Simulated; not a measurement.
All-electron atom: the dysprosium ion Dy4+ in [Xe] 4f8. Calculated with a radial shooting solver on a logarithmic mesh with Libxc functionals: Dirac Kohn-Sham, PBE, spin-unpolarised, spherical densities, point nucleus; open shells are shared between the two j in proportion to 2j + 1.

Unscreened Slater integrals over Kohn-Sham orbitals (cm^-1). Large and small components are both included. Empty in this configuration: 5d3/2.

\begin{tabular}{lr}
integral & value \\ \hline
F0(4f7/2,4f7/2) & 264890 \\
F2(4f7/2,4f7/2) & 126340 \\
F4(4f7/2,4f7/2) & 79343 \\
F6(4f7/2,4f7/2) & 57101 \\
F0(4f7/2,4f5/2) & 266420 \\
F2(4f7/2,4f5/2) & 127100 \\
F4(4f7/2,4f5/2) & 79825 \\
G2(4f7/2,4f5/2) & 126780 \\
G4(4f7/2,4f5/2) & 79632 \\
G6(4f7/2,4f5/2) & 57314 \\
F0(4f7/2,5p3/2) & 164060 \\
F2(4f7/2,5p3/2) & 55637 \\
G2(4f7/2,5p3/2) & 26995 \\
G4(4f7/2,5p3/2) & 21345 \\
F0(4f7/2,5p1/2) & 171910 \\
G4(4f7/2,5p1/2) & 24588 \\
F0(4f7/2,5d3/2) & 131450 \\
F2(4f7/2,5d3/2) & 35334 \\
G3(4f7/2,5d3/2) & 13454 \\
G5(4f7/2,5d3/2) & 10374 \\
F0(4f5/2,4f5/2) & 267960 \\
F2(4f5/2,4f5/2) & 127880 \\
F4(4f5/2,4f5/2) & 80324 \\
F0(4f5/2,5p3/2) & 164410 \\
F2(4f5/2,5p3/2) & 55226 \\
G2(4f5/2,5p3/2) & 26403 \\
G4(4f5/2,5p3/2) & 20947 \\
F0(4f5/2,5p1/2) & 172310 \\
G2(4f5/2,5p1/2) & 30942 \\
F0(4f5/2,5d3/2) & 131640 \\
F2(4f5/2,5d3/2) & 34973 \\
G1(4f5/2,5d3/2) & 15577 \\
G3(4f5/2,5d3/2) & 13157 \\
F0(5p3/2,5p3/2) & 136170 \\
F2(5p3/2,5p3/2) & 73893 \\
F0(5p3/2,5p1/2) & 139920 \\
G2(5p3/2,5p1/2) & 75045 \\
F0(5p3/2,5d3/2) & 116760 \\
F2(5p3/2,5d3/2) & 59325 \\
G1(5p3/2,5d3/2) & 71965 \\
G3(5p3/2,5d3/2) & 44807 \\
F0(5p1/2,5p1/2) & 144130 \\
F0(5p1/2,5d3/2) & 118850 \\
G1(5p1/2,5d3/2) & 68160 \\
F0(5d3/2,5d3/2) & 104500 \\
F2(5d3/2,5d3/2) & 55645 \\
\end{tabular}

The calculation behind this took 0.16 s on one thread (processor not recorded).
